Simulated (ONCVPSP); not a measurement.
# PBE ONCV dataset for terbium, scalar-relativistic all-electron reference.

ONCVPSP 4.0.1 input, shortened (lines: element, Z, core and valence counts, functional; n l f; lmax; l rc ep ncon nbas qcut; lloc lpopt rc5 dvloc0; l nproj debl; icmod fcfact rcfact), PBE, scalar-relativistic:

```
  Tb 65.00   11    1        4      upf
    1    0    2.00
    2    0    2.00
    2    1    6.00
    3    0    2.00
    3    1    6.00
    3    2   10.00
    4    0    2.00
    4    1    6.00
    4    2   10.00
    5    0    2.00
    5    1    6.00
    4    3    9.00
    3
    0    1.75    0.41    4    7    4.50
    1    2.05    0.28    3    6    4.70
    2    1.15    0.12    4    7    8.10
    3    1.35    0.00    4    8   14.30
    4    5    1.15    6.00
    0    2    0.90
    1    2    2.40
    2    1    0.50
    3    1    1.50
    3    1.50    1.60
```

Question: Does this generation succeed?

Answer: No. ONCVPSP 4.0.1 stopped with "optimize: ERROR ps0norm > uunorm, code will stop": the continuity conditions at rc already need more norm inside rc than the all-electron wave has, so norm conservation cannot be met. It happened in the s channel.

Timing: the ONCVPSP run behind this lasted 0.44 s of wall time on one thread (processor not recorded).
